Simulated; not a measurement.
Relaxation of InMe2Ph (C₈H₁₁In) with RKS PBE-D4/def2-SVP.

```sh
$ dft run in.yaml --threads 4 --pin off --events-out ev --progress --plain --max-ram 6963MiB
```

```yaml
crystal:
  periodic: [false, false, false]
  atoms:
    - {symbol: In, position_ang: [0.783400, 1.422310, 0.005580]}
    - {symbol: C, position_ang: [3.030500, 1.414740, -0.000810]}
    - {symbol: H, position_ang: [3.410970, 0.396800, -0.067780]}
    - {symbol: H, position_ang: [3.405880, 1.879620, 0.909740]}
    - {symbol: H, position_ang: [3.386190, 1.988940, -0.855790]}
    - {symbol: C, position_ang: [-0.341720, 3.368500, -0.013230]}
    - {symbol: H, position_ang: [-1.414340, 3.198820, 0.062550]}
    - {symbol: H, position_ang: [-0.126910, 3.905470, -0.936500]}
    - {symbol: H, position_ang: [-0.012970, 3.977870, 0.828170]}
    - {symbol: C, position_ang: [-0.318000, -0.531460, 0.012100]}
    - {symbol: C, position_ang: [-0.802870, -1.074440, -1.173280]}
    - {symbol: C, position_ang: [-1.467860, -2.289770, -1.181750]}
    - {symbol: C, position_ang: [-1.662900, -2.980240, 0.002070]}
    - {symbol: C, position_ang: [-1.188940, -2.452680, 1.190770]}
    - {symbol: C, position_ang: [-0.519480, -1.239490, 1.192060]}
    - {symbol: H, position_ang: [-0.656920, -0.536810, -2.107580]}
    - {symbol: H, position_ang: [-1.834980, -2.698740, -2.113440]}
    - {symbol: H, position_ang: [-2.182650, -3.927900, -0.001530]}
    - {symbol: H, position_ang: [-1.339590, -2.987540, 2.118720]}
    - {symbol: H, position_ang: [-0.146830, -0.834000, 2.129930]}
basis:
  gaussian: {orbitals: def2-SVP}
hamiltonian: {xc: pbe, dispersion: d4}
scf: {lower_state_search: "off"}
output: {orbitals: {seedname: orbitals}}
relax: {f_tol: 0.03, max_steps: 70}
```

It took 44 s on 4 threads of Arm Neoverse V2 on a shared host.

Positions (Å) and forces (eV/Å) at steps 1, 2, 4, 5, 6, 7, 8, 9, 10, 11, 12, 13, 14, 15 of 21:

```xyz
20
step=1 energy=-13631.3105 eV
In    0.783    1.422    0.006    0.041    0.070   -0.002
C     3.030    1.415   -0.001   -1.035   -0.081   -0.024
H     3.411    0.397   -0.068    0.161   -0.583   -0.031
H     3.406    1.880    0.910    0.182    0.307    0.549
H     3.386    1.989   -0.856    0.180    0.363   -0.490
C    -0.342    3.369   -0.013    0.452   -0.945    0.033
H    -1.414    3.199    0.063   -0.590   -0.152    0.038
H    -0.127    3.905   -0.936    0.170    0.296   -0.545
H    -0.013    3.978    0.828    0.230    0.342    0.478
C    -0.318   -0.531    0.012    0.691    1.240   -0.010
C    -0.803   -1.074   -1.173    0.124    0.339   -0.330
C    -1.468   -2.290   -1.182   -0.104   -0.112   -0.284
C    -1.663   -2.980    0.002   -0.139   -0.253   -0.001
C    -1.189   -2.453    1.191   -0.032   -0.133    0.281
C    -0.519   -1.239    1.192    0.207    0.283    0.339
H    -0.657   -0.537   -2.108    0.007    0.178   -0.541
H    -1.835   -2.699   -2.113   -0.245   -0.267   -0.618
H    -2.183   -3.928   -0.002   -0.350   -0.635   -0.004
H    -1.340   -2.988    2.119   -0.098   -0.356    0.617
H    -0.147   -0.834    2.130    0.148    0.100    0.545
20
step=2 energy=-13631.4657 eV
In    0.785    1.416    0.004   -0.022   -0.053   -0.008
C     2.964    1.414    0.003   -0.163   -0.079    0.004
H     3.344    0.381   -0.053    0.117   -0.109   -0.001
H     3.323    1.893    0.930    0.122    0.078    0.116
H     3.330    1.995   -0.861    0.102    0.092   -0.100
C    -0.309    3.299   -0.015    0.008   -0.181    0.010
H    -1.393    3.112    0.053   -0.153    0.048    0.002
H    -0.081    3.833   -0.953    0.007    0.142   -0.120
H     0.019    3.920    0.835    0.026    0.138    0.096
C    -0.292   -0.489    0.009    0.152    0.285   -0.004
C    -0.793   -1.034   -1.187    0.016    0.046   -0.032
C    -1.466   -2.262   -1.193   -0.038   -0.025   -0.097
C    -1.656   -2.962    0.003   -0.043   -0.072    0.002
C    -1.170   -2.431    1.201   -0.001   -0.037    0.098
C    -0.491   -1.207    1.202    0.038    0.024    0.033
H    -0.658   -0.497   -2.137   -0.013    0.028   -0.157
H    -1.845   -2.674   -2.136   -0.065   -0.070   -0.159
H    -2.184   -3.922    0.000   -0.090   -0.164   -0.001
H    -1.316   -2.976    2.141   -0.027   -0.094    0.160
H    -0.109   -0.811    2.153    0.029    0.004    0.158
20
step=4 energy=-13631.4844 eV
In    0.793    1.418    0.001    0.008    0.014   -0.002
C     2.984    1.420    0.040   -0.005   -0.009    0.010
H     3.387    0.390    0.004   -0.001    0.007    0.005
H     3.344    1.919    0.963    0.001    0.000    0.002
H     3.371    1.995   -0.825    0.002    0.003   -0.004
C    -0.318    3.306   -0.050   -0.006   -0.009   -0.007
H    -1.410    3.132    0.000    0.006    0.001   -0.004
H    -0.080    3.856   -0.983   -0.001    0.000   -0.003
H    -0.010    3.942    0.804    0.001    0.003    0.003
C    -0.285   -0.490    0.005   -0.009   -0.016    0.001
C    -0.827   -1.025   -1.185   -0.001    0.007   -0.015
C    -1.507   -2.255   -1.191   -0.003   -0.002    0.009
C    -1.671   -2.973    0.004    0.001    0.001   -0.001
C    -1.147   -2.457    1.199   -0.001   -0.003   -0.008
C    -0.458   -1.232    1.194    0.007    0.002    0.014
H    -0.723   -0.483   -2.141   -0.005   -0.001    0.002
H    -1.914   -2.655   -2.134   -0.002    0.008    0.002
H    -2.207   -3.935    0.003   -0.003   -0.004    0.000
H    -1.273   -3.014    2.142    0.007    0.003   -0.001
H    -0.051   -0.859    2.151    0.003   -0.005   -0.003
20
step=5 energy=-13631.4903 eV
In    0.806    1.419   -0.011    0.001   -0.003    0.022
C     2.993    1.429    0.137    0.029    0.016   -0.003
H     3.397    0.397    0.154   -0.009    0.048    0.013
H     3.307    1.963    1.059   -0.010   -0.036   -0.046
H     3.420    1.974   -0.731   -0.021   -0.030    0.050
C    -0.322    3.292   -0.142   -0.007    0.032    0.010
H    -1.413    3.102   -0.140    0.051    0.020   -0.012
H    -0.045    3.837   -1.068   -0.022   -0.013    0.024
H    -0.062    3.942    0.721   -0.019   -0.042   -0.051
C    -0.273   -0.490   -0.004   -0.075   -0.114   -0.030
C    -0.909   -0.981   -1.171    0.031    0.083   -0.052
C    -1.597   -2.206   -1.174   -0.028   -0.090    0.105
C    -1.682   -2.966    0.006    0.072    0.112    0.029
C    -1.066   -2.496    1.181   -0.087   -0.085   -0.140
C    -0.365   -1.278    1.167    0.071    0.055    0.082
H    -0.879   -0.412   -2.120    0.035    0.012    0.121
H    -2.072   -2.566   -2.103    0.026    0.019    0.085
H    -2.226   -3.922    0.010   -0.012   -0.029    0.007
H    -1.128   -3.082    2.114   -0.001    0.019   -0.067
H     0.114   -0.956    2.113   -0.025    0.024   -0.147
20
step=6 energy=-13631.4920 eV
In    0.809    1.418    0.006    0.023    0.030   -0.076
C     2.993    1.438    0.218    0.039   -0.004    0.028
H     3.394    0.406    0.278   -0.015    0.088    0.012
H     3.281    2.000    1.132   -0.009   -0.055   -0.081
H     3.448    1.954   -0.656   -0.060   -0.045    0.086
C    -0.318    3.287   -0.224   -0.039    0.025    0.061
H    -1.408    3.085   -0.269    0.092    0.041   -0.007
H    -0.004    3.821   -1.145   -0.014   -0.042    0.048
H    -0.105    3.951    0.643   -0.033   -0.068   -0.100
C    -0.266   -0.494   -0.005   -0.140   -0.184   -0.028
C    -0.977   -0.942   -1.151    0.087    0.163    0.009
C    -1.670   -2.164   -1.154   -0.031   -0.172    0.179
C    -1.688   -2.964    0.006    0.144    0.212    0.055
C    -0.997   -2.536    1.161   -0.171   -0.148   -0.238
C    -0.289   -1.323    1.146    0.097    0.112    0.044
H    -1.007   -0.341   -2.084    0.071   -0.023    0.241
H    -2.203   -2.489   -2.069    0.079    0.029    0.192
H    -2.238   -3.917    0.010   -0.012   -0.032    0.012
H    -1.006   -3.152    2.080   -0.020    0.049   -0.159
H     0.250   -1.039    2.076   -0.089    0.024   -0.279
20
step=7 energy=-13631.5019 eV
In    0.814    1.414   -0.034   -0.007    0.031    0.145
C     2.989    1.435    0.253    0.024   -0.016   -0.041
H     3.389    0.405    0.343   -0.017    0.069    0.001
H     3.257    2.014    1.163   -0.034   -0.030   -0.059
H     3.463    1.934   -0.620   -0.012   -0.036    0.074
C    -0.316    3.281   -0.254   -0.020    0.013   -0.031
H    -1.404    3.081   -0.323    0.074    0.022   -0.005
H     0.017    3.820   -1.165   -0.029    0.004    0.033
H    -0.122    3.940    0.621   -0.003   -0.069   -0.070
C    -0.273   -0.489   -0.007   -0.069   -0.143   -0.075
C    -1.009   -0.923   -1.139    0.034    0.100    0.021
C    -1.698   -2.148   -1.140   -0.027   -0.121    0.122
C    -1.684   -2.963    0.008    0.104    0.150    0.027
C    -0.966   -2.549    1.148   -0.132   -0.083   -0.157
C    -0.264   -1.332    1.132    0.100    0.083    0.023
H    -1.063   -0.306   -2.059    0.055   -0.028    0.172
H    -2.253   -2.463   -2.043    0.056    0.015    0.139
H    -2.230   -3.918    0.014   -0.005   -0.021    0.008
H    -0.949   -3.178    2.057   -0.017    0.038   -0.120
H     0.302   -1.055    2.046   -0.075    0.021   -0.206
20
step=8 energy=-13631.5237 eV
In    0.804    1.419   -0.019    0.037   -0.037    0.021
C     2.970    1.425    0.332   -0.004   -0.017    0.023
H     3.367    0.401    0.491   -0.062    0.067   -0.017
H     3.202    2.046    1.222    0.022   -0.002   -0.037
H     3.478    1.878   -0.545   -0.010   -0.009    0.052
C    -0.313    3.276   -0.341   -0.019   -0.013   -0.052
H    -1.396    3.084   -0.475    0.062   -0.007    0.012
H     0.073    3.814   -1.232   -0.001   -0.005    0.035
H    -0.168    3.931    0.542   -0.010    0.012   -0.022
C    -0.267   -0.492   -0.008   -0.025    0.005    0.009
C    -1.076   -0.877   -1.103    0.001   -0.003    0.051
C    -1.765   -2.102   -1.102    0.006   -0.021    0.020
C    -1.677   -2.958    0.009   -0.002    0.036   -0.033
C    -0.891   -2.588    1.113    0.018   -0.007    0.011
C    -0.185   -1.372    1.096    0.012    0.019   -0.059
H    -1.178   -0.216   -1.983   -0.004   -0.035    0.054
H    -2.377   -2.387   -1.974    0.006   -0.007    0.040
H    -2.222   -3.915    0.015    0.001    0.012   -0.003
H    -0.820   -3.251    1.992   -0.010    0.023   -0.062
H     0.441   -1.116    1.970   -0.019   -0.011   -0.043
20
step=9 energy=-13631.5392 eV
In    0.804    1.411   -0.006   -0.001    0.076   -0.017
C     2.954    1.443    0.424    0.037   -0.136    0.032
H     3.322    0.417    0.637   -0.010    0.120   -0.021
H     3.177    2.096    1.294   -0.024   -0.011   -0.048
H     3.497    1.846   -0.457   -0.043   -0.022    0.066
C    -0.288    3.264   -0.432   -0.087   -0.012   -0.063
H    -1.361    3.058   -0.633    0.103    0.027    0.021
H     0.149    3.796   -1.304   -0.009   -0.031    0.071
H    -0.211    3.932    0.452   -0.006   -0.010   -0.052
C    -0.286   -0.486   -0.003    0.068   -0.071    0.053
C    -1.166   -0.829   -1.059    0.085    0.027    0.128
C    -1.841   -2.062   -1.063   -0.022   -0.045    0.065
C    -1.672   -2.961    0.007    0.003    0.060   -0.064
C    -0.812   -2.634    1.070    0.007   -0.017    0.024
C    -0.112   -1.414    1.055   -0.074    0.107   -0.176
H    -1.328   -0.125   -1.898   -0.012   -0.090    0.084
H    -2.511   -2.317   -1.902    0.029   -0.010    0.071
H    -2.212   -3.921    0.013    0.007    0.021   -0.013
H    -0.680   -3.334    1.915   -0.020    0.057   -0.115
H     0.575   -1.182    1.889   -0.031   -0.039   -0.045
20
step=10 energy=-13631.5476 eV
In    0.797    1.423   -0.010    0.024   -0.022    0.027
C     2.926    1.426    0.520    0.073   -0.034    0.028
H     3.293    0.412    0.793   -0.104    0.156   -0.053
H     3.115    2.122    1.366    0.007   -0.042   -0.089
H     3.501    1.789   -0.361   -0.027   -0.025    0.119
C    -0.287    3.260   -0.526   -0.089    0.036   -0.071
H    -1.346    3.052   -0.800    0.196    0.013    0.050
H     0.211    3.782   -1.374   -0.059   -0.046    0.129
H    -0.274    3.940    0.356    0.007   -0.061   -0.123
C    -0.265   -0.489   -0.008   -0.125   -0.127    0.040
C    -1.230   -0.780   -1.010    0.208    0.061    0.238
C    -1.914   -2.008   -1.012    0.005   -0.177    0.123
C    -1.667   -2.952    0.010    0.053    0.175   -0.048
C    -0.727   -2.673    1.025   -0.088   -0.079   -0.079
C    -0.022   -1.457    1.007   -0.025    0.236   -0.287
H    -1.451   -0.037   -1.805    0.035   -0.168    0.170
H    -2.646   -2.229   -1.813    0.107   -0.004    0.175
H    -2.209   -3.911    0.016    0.001    0.021   -0.009
H    -0.537   -3.409    1.832   -0.066    0.126   -0.201
H     0.732   -1.261    1.796   -0.134   -0.037   -0.139
20
step=11 energy=-13631.5648 eV
In    0.801    1.420   -0.003    0.004    0.032   -0.009
C     2.924    1.442    0.547    0.042   -0.061    0.042
H     3.267    0.432    0.855   -0.030    0.101   -0.029
H     3.107    2.157    1.376   -0.007   -0.033   -0.062
H     3.523    1.771   -0.330   -0.051   -0.019    0.076
C    -0.272    3.249   -0.554   -0.062    0.017   -0.056
H    -1.317    3.028   -0.860    0.107    0.018    0.032
H     0.247    3.773   -1.386   -0.032   -0.024    0.075
H    -0.294    3.932    0.323    0.006   -0.040   -0.076
C    -0.279   -0.481    0.000   -0.028   -0.118    0.000
C    -1.265   -0.764   -0.981    0.161    0.048    0.154
C    -1.941   -1.996   -0.990    0.000   -0.099    0.103
C    -1.666   -2.955    0.006    0.047    0.105   -0.018
C    -0.702   -2.687    0.998   -0.066   -0.043   -0.080
C    -0.003   -1.468    0.981   -0.070    0.164   -0.143
H    -1.509   -0.016   -1.760    0.022   -0.086    0.110
H    -2.693   -2.205   -1.773    0.074   -0.007    0.114
H    -2.205   -3.915    0.010    0.000    0.007   -0.005
H    -0.487   -3.434    1.784   -0.044    0.066   -0.123
H     0.764   -1.282    1.758   -0.074   -0.027   -0.104
20
step=12 energy=-13631.5845 eV
In    0.803    1.423   -0.002    0.005    0.022   -0.006
C     2.903    1.449    0.618    0.021   -0.021    0.021
H     3.231    0.451    0.972   -0.014    0.042   -0.011
H     3.069    2.195    1.422   -0.005   -0.015   -0.029
H     3.527    1.741   -0.253   -0.016   -0.009    0.043
C    -0.257    3.235   -0.628   -0.021   -0.008   -0.002
H    -1.282    3.000   -0.976    0.025    0.007    0.006
H     0.292    3.758   -1.436    0.003   -0.008    0.013
H    -0.324    3.925    0.240   -0.001   -0.016   -0.035
C    -0.272   -0.478    0.002   -0.024   -0.030    0.024
C    -1.309   -0.732   -0.926    0.001    0.016    0.018
C    -1.993   -1.959   -0.937    0.019   -0.030    0.044
C    -1.665   -2.951    0.005    0.007    0.013    0.001
C    -0.648   -2.716    0.946   -0.041    0.010   -0.042
C     0.046   -1.494    0.934    0.052    0.006   -0.047
H    -1.600    0.037   -1.664    0.033   -0.012    0.045
H    -2.787   -2.140   -1.681    0.029   -0.009    0.055
H    -2.205   -3.911    0.005   -0.002   -0.003   -0.001
H    -0.389   -3.488    1.690   -0.025    0.020   -0.052
H     0.859   -1.345    1.669   -0.046    0.024   -0.047
20
step=13 energy=-13631.5963 eV
In    0.811    1.429   -0.007   -0.024   -0.012    0.033
C     2.879    1.451    0.715    0.021    0.024   -0.031
H     3.187    0.465    1.117   -0.044    0.035   -0.015
H     3.013    2.224    1.499    0.002   -0.018   -0.021
H     3.545    1.710   -0.136   -0.013   -0.007    0.055
C    -0.246    3.209   -0.724    0.023    0.031    0.013
H    -1.252    2.962   -1.118    0.054   -0.019    0.012
H     0.343    3.718   -1.513   -0.026    0.002    0.016
H    -0.363    3.917    0.124    0.006   -0.025   -0.052
C    -0.265   -0.468    0.004   -0.017   -0.143   -0.021
C    -1.374   -0.682   -0.853    0.049    0.011   -0.012
C    -2.059   -1.909   -0.867    0.021   -0.094    0.102
C    -1.663   -2.943    0.004    0.063    0.092    0.000
C    -0.572   -2.749    0.874   -0.090   -0.034   -0.123
C     0.129   -1.531    0.856   -0.112    0.110    0.036
H    -1.718    0.113   -1.541    0.070   -0.030    0.112
H    -2.911   -2.055   -1.556    0.087   -0.015    0.095
H    -2.205   -3.901    0.005    0.001    0.004    0.005
H    -0.260   -3.552    1.566   -0.052    0.055   -0.091
H     0.980   -1.409    1.552   -0.019    0.033   -0.114
20
step=14 energy=-13631.5985 eV
In    0.796    1.433    0.025    0.070    0.030   -0.126
C     2.848    1.478    0.789    0.046   -0.032    0.025
H     3.125    0.501    1.237   -0.010    0.083   -0.019
H     2.967    2.277    1.550    0.008   -0.039   -0.030
H     3.549    1.695   -0.048   -0.084   -0.013    0.073
C    -0.210    3.199   -0.800   -0.092    0.031    0.084
H    -1.188    2.925   -1.248    0.084    0.036    0.029
H     0.418    3.695   -1.569   -0.013   -0.041    0.045
H    -0.388    3.929    0.021    0.018   -0.075   -0.115
C    -0.259   -0.475    0.002   -0.148   -0.151    0.066
C    -1.424   -0.655   -0.790    0.061    0.079    0.040
C    -2.120   -1.876   -0.800    0.070   -0.211    0.119
C    -1.666   -2.945    0.004    0.110    0.188    0.015
C    -0.516   -2.787    0.809   -0.225   -0.069   -0.142
C     0.178   -1.566    0.800    0.075    0.102   -0.085
H    -1.816    0.169   -1.423    0.154   -0.103    0.153
H    -3.019   -1.992   -1.437    0.176   -0.025    0.158
H    -2.211   -3.903    0.003    0.003   -0.001    0.004
H    -0.155   -3.620    1.445   -0.111    0.131   -0.152
H     1.090   -1.482    1.428   -0.190    0.080   -0.143
20
step=15 energy=-13631.6027 eV
In    0.832    1.415   -0.055   -0.098    0.077    0.258
C     2.842    1.480    0.817    0.076   -0.051   -0.096
H     3.106    0.515    1.295   -0.022    0.064   -0.032
H     2.928    2.295    1.566   -0.040   -0.029   -0.053
H     3.572    1.684    0.004   -0.017   -0.010    0.094
C    -0.199    3.188   -0.825   -0.011    0.006   -0.074
H    -1.169    2.915   -1.288    0.064    0.027    0.018
H     0.433    3.702   -1.579   -0.048    0.009    0.019
H    -0.392    3.903    0.005    0.046   -0.094   -0.052
C    -0.272   -0.469    0.007   -0.007   -0.096   -0.094
C    -1.450   -0.644   -0.761    0.003    0.055    0.020
C    -2.139   -1.868   -0.771    0.031   -0.106    0.088
C    -1.665   -2.944    0.005    0.055    0.093    0.000
C    -0.499   -2.792    0.781   -0.146   -0.022   -0.040
C     0.188   -1.566    0.776    0.119    0.027   -0.032
H    -1.854    0.187   -1.371    0.112   -0.073    0.087
H    -3.051   -1.981   -1.386    0.110   -0.020    0.100
H    -2.205   -3.904    0.004    0.006   -0.004   -0.004
H    -0.120   -3.632    1.393   -0.079    0.091   -0.099
H     1.113   -1.483    1.382   -0.154    0.056   -0.107
```

In the def2 sets In takes a core potential; there is no spin–orbit coupling.
